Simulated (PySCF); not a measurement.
Caution: the restricted solution is unstable towards spin-unrestricted or complex orbitals, so a lower solution exists.

Cartesian coordinates (Å):
```xyz
5

Mo    -0.3478    -0.6151    -0.2612
O      1.1724    -0.5832    -1.2655
H      2.0559    -0.2475    -1.4606
O     -1.4546    -0.1138     1.0970
H     -1.6583     0.4218     1.8735
```
Charge 0, multiplicity 1.

### Question
What is the computed dipole moment, HOMO, charge on the central atom (Mulliken), HOMO–LUMO gap, total energy, mean distance from the central atom to its bonded neighbours, LUMO and coordination number (TPSSh-D3(BJ)/def2-TZVP // r2SCAN-D4/def2-SVP in PySCF)?

### Answer

* **dipole moment**: 2.04 D
* **HOMO**: -4.60 eV
* **charge on the central atom (Mulliken)**: 0.70 e
* **HOMO–LUMO gap**: 1.22 eV
* **total energy**: -219.8664 Ha
* **mean distance from the central atom to its bonded neighbours**: 3.444 bohr
* **LUMO**: -3.38 eV
* **coordination number**: 2
